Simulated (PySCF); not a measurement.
## How the method moves the HOMO and LUMO of `C=Cc1ccccn1`

Species: C7H7N.
SMILES with atom numbers: `[CH2:1]=[CH:2][c:3]1[cH:4][cH:5][cH:6][cH:7][n:8]1` (hydrogens: H9, H10 on C1; H11 on C2; H12 on C4; H13 on C5; H14 on C6; H15 on C7)

Cartesian coordinates in Å at the PBE0-D3(BJ)/def2-SVP level; atoms count from 1:
```
atom  x, y, z in Å
C1     2.853    0.095    0.434
C2     1.825   -0.689    0.095
C3     0.430   -0.226    0.030
C4    -0.592   -1.117   -0.333
C5    -1.904   -0.658   -0.387
C6    -2.160    0.675   -0.080
C7    -1.076    1.485    0.270
N8     0.175    1.056    0.324
H9     2.681    1.146    0.683
H10    3.874   -0.291    0.471
H11    1.992   -1.742   -0.154
H12   -0.350   -2.156   -0.567
H13   -2.716   -1.334   -0.666
H14   -3.172    1.084   -0.108
H15   -1.240    2.541    0.518
```

Basis pcSseg-1 throughout (PySCF), one geometry. The structure is a single PBE0-D3(BJ)/def2-SVP conformer in the gas phase; no vibrational or solvent corrections.

Problem. How do the orbital energies, the gap and the dipole change with the method?

Solution. 
| method | kind | HOMO (eV) | LUMO (eV) | gap (eV) | μ (D) | SCF cycles |
| --- | --- | --- | --- | --- | --- | --- |
| BLYP | GGA | -5.72 | -2.05 | 3.67 | 1.80 | 15 |
| B97-D | GGA | -5.83 | -2.12 | 3.70 | 1.80 | 15 |
| OPBE | GGA | -5.84 | -2.15 | 3.69 | 1.76 | 14 |
| BP86 | GGA | -5.99 | -2.33 | 3.66 | 1.81 | 15 |
| B97-2 | global hybrid | -6.61 | -1.39 | 5.22 | 1.82 | 13 |
| B3LYP | global hybrid | -6.63 | -1.52 | 5.11 | 1.84 | 14 |
| PBE0 | global hybrid | -6.85 | -1.36 | 5.49 | 1.84 | 14 |
| BHandHLYP | global hybrid | -7.57 | -0.30 | 7.27 | 1.87 | 13 |

The HOMO spans 1.85 eV, from BLYP down to BHandHLYP, and the gap runs from 3.66 eV (BP86) to 7.27 eV (BHandHLYP). Over the methods BLYP (0 %), B97-D (0 %), OPBE (0 %), BP86 (0 %), B97-2 (21 %), B3LYP (20 %), PBE0 (25 %), BHandHLYP (50 %), a straight line through the gap against the share of exact exchange rises by 0.72 eV for each 10 % (correlation coefficient 1.000). The dipole ranges from 1.76 D (OPBE) to 1.87 D (BHandHLYP). This basis has no diffuse functions.

The vertical ΔSCF ionisation energy at CAM-B3LYP/def2-SVPD is 8.70 eV; −ε(HOMO) comes closest to it with BHandHLYP (7.57 eV).

Cost: 9 timed runs behind this (inputs of 15 atoms) needed 14 s to 2.7 min of wall time each (median 23 s), on one thread (processor not recorded). For example: B97-2/pcSseg-1 NMR shielding, 14 s; B3LYP/pcSseg-1 NMR shielding, 15 s; OPBE/pcSseg-1 NMR shielding, 22 s; B97-D/pcSseg-1 NMR shielding, 23 s; BHandHLYP/pcSseg-1 NMR shielding, 30 s; TDDFT CAM-B3LYP/def2-SVPD, 2.7 min. Each time covers all that its run computed.
